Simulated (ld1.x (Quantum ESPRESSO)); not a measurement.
**Cutoff test, Fr, TM**

* Element: Fr (Z = 87)
* Generator: ld1.x (Quantum ESPRESSO) 7.5
* Type: norm-conserving Troullier–Martins (Kleinman–Bylander form)
* Functional: LDA (PZ)
* Relativity: scalar-relativistic
* Frozen core: [Xe] 4f14 5d10
* Valence charge: 9
* Reference configuration: 6s2 6p6 6d0 7s1 7p0
* Partial waves: 6s (bound): rc 2.05 bohr; 6p (bound): rc 3.25 bohr; 6d (bound, empty): rc 4.20 bohr
* Local potential: all-electron potential smoothed inside 1.70 bohr (lloc = -2)
* Core correction: Bessel-smoothed model core inside 1.00 bohr

Occupied shells without a wave of their own: 7s. They enter only through the test configuration that unscreens the potential, and ld1.x also counts them in the model core charge.

The pseudo-atom Hamiltonian at the reference potential is diagonalised in spherical Bessel functions j_l(qr) that vanish at 20 bohr, with q² up to the cutoff. All-electron valence levels (Ry): 6s -2.1091, 7s -0.1717, 6p -0.9071, 7p -0.0478, 6d -0.0231.

How do the lowest levels (Ry) of each channel move with the cutoff, and are there ghosts?

```tsv
cutoff (Ry)	s #1	s #2	s #3	p #1	p #2	d #1	f #1	f #2	Σ f·Δε (mRy)
8	-2.0029	-0.1759	0.0089	-0.9065	-0.0482	-0.0225	0.0808	0.1902	223.8
12	-2.0785	-0.1781	0.0085	-0.9068	-0.0483	-0.0225	0.0808	0.1900	68.1
18	-2.0946	-0.1785	0.0084	-0.9071	-0.0484	-0.0225	0.0808	0.1899	34.4
25	-2.0981	-0.1807	0.0075	-0.9071	-0.0485	-0.0225	0.0808	0.1899	25.1
35	-2.1075	-0.1834	0.0066	-0.9071	-0.0485	-0.0225	0.0808	0.1899	3.6
45	-2.1083	-0.1836	0.0065	-0.9071	-0.0485	-0.0225	0.0808	0.1899	1.8
55	-2.1087	-0.1837	0.0065	-0.9071	-0.0485	-0.0225	0.0808	0.1899	0.9
70	-2.1090	-0.1838	0.0065	-0.9071	-0.0485	-0.0225	0.0808	0.1899	0.1
400	-2.1091	-0.1838	0.0065	-0.9071	-0.0485	-0.0225	0.0808	0.1899	0.0
```

Result: no extra level below or beside the all-electron valence levels (s, p, d, f tested); 10 mRy is reached at 35 Ry and 1 mRy at 55 Ry.

ld1.x takes every shell without a wave as core, so the model core holds the 7s electrons as well and exchange and correlation see them twice. This cancels in the reference configuration, but the file is broken for other ones, and its errors say nothing about a proper core correction. Its largest configuration-test error is -450 meV.

Cost: the calculation behind this took 2 s of wall time on one thread (processor not recorded).
